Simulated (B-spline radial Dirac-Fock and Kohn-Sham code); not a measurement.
X-ray scattering factor of Am⁶⁶⁺

System: americium as Am⁶⁶⁺, 1s2 2s2 2p6 3s2 3p6 3d10 4s1.

Method: Dirac-Fock densities. Computed with a radial B-spline solver. f₀ is the Fourier transform of the spherical electron density, S the Waller-Hartree incoherent function, and s = sin θ/λ. The electron scattering factor follows from the Mott-Bethe formula f_e = 0.023934 Å⁻¹·(Z − f₀)/s².

```
s (Å⁻¹)      f₀       S  f_e (Å)
      0  29.000   0.000        –
   0.05  28.991   0.009  631.943
    0.1  28.965   0.036  158.049
   0.15  28.920   0.081   70.291
    0.2  28.858   0.144   39.576
   0.25  28.779   0.223   25.359
    0.3  28.683   0.319   17.636
   0.35  28.570   0.431   12.979
    0.4  28.441   0.558    9.956
   0.45  28.295   0.699    7.884
    0.5  28.134   0.854    6.402
    0.6  27.766   1.200    4.470
    0.7  27.342   1.589    3.305
    0.8  26.866   2.013    2.548
    0.9  26.343   2.464    2.029
      1  25.778   2.938    1.657
    1.1  25.177   3.427    1.381
    1.2  24.546   3.928    1.171
    1.4  23.211   4.953    0.877
    1.6  21.817   5.990    0.684
    1.8  20.399   7.027    0.551
      2  18.990   8.053    0.455
    2.5  15.661  10.502    0.304
      3  12.791  12.686    0.219
    3.5  10.475  14.574    0.165
      4   8.706  16.211    0.129
      5   6.495  18.897    0.085
      6   5.372  20.951    0.060
```

f₀ starts at the number of electrons, 29, and has fallen to half at s ≈ 2.70 Å⁻¹. The sum of ⟨r²⟩ over the electrons is 0.4821 bohr². For an ion f_e diverges as s goes to zero, because of the net charge.
